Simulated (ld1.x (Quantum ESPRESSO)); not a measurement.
# PW91 PAW dataset for Kr, scalar-relativistic all-electron reference.

Kr (Z = 36), PAW, made with ld1.x (Quantum ESPRESSO) 7.5 (PW91, scalar-relativistic). Core [Ne], reference 3s2 3p6 3d10 4s2 4p6. Waves: 3s (bound): rc 0.70 bohr; 4s (bound): rc 0.70 bohr; 3p (bound): rcut 0.75, rcutus 0.85 bohr; 4p (bound): rcut 0.75, rcutus 0.85 bohr; 3d (bound): rcut 0.95, rcutus 1.05 bohr; 3d channel at -4.2 Ry: rcut 0.95, rcutus 1.05 bohr. Local part: all-electron potential smoothed inside 0.85 bohr (lloc = -1). Core correction: Bessel-smoothed model core inside 0.65 bohr. Augmentation charge: BESSEL, radius 0.70 bohr.

All-electron outer shells of the reference configuration (PW91, scalar-relativistic, ld1.x):

```tsv
shell	level (eV)	outermost node (bohr)	outermost maximum (bohr)
2s	-1864.85	0.06	0.15
2p	-1649.07	–	0.12
3s	-263.98	0.22	0.47
3p	-195.27	0.20	0.46
3d	-81.52	–	0.41
4s	-23.12	0.64	1.34
4p	-9.30	0.67	1.55
```

Is a potential produced?

No. ld1.x (Quantum ESPRESSO) 7.5 stopped with "compute_chi: chi too large beyond r_c": the function χ = (ε − T − V_loc)φ does not vanish beyond the cutoff radius.

The run behind this lasted 0.12 s of wall time on one thread (processor not recorded).
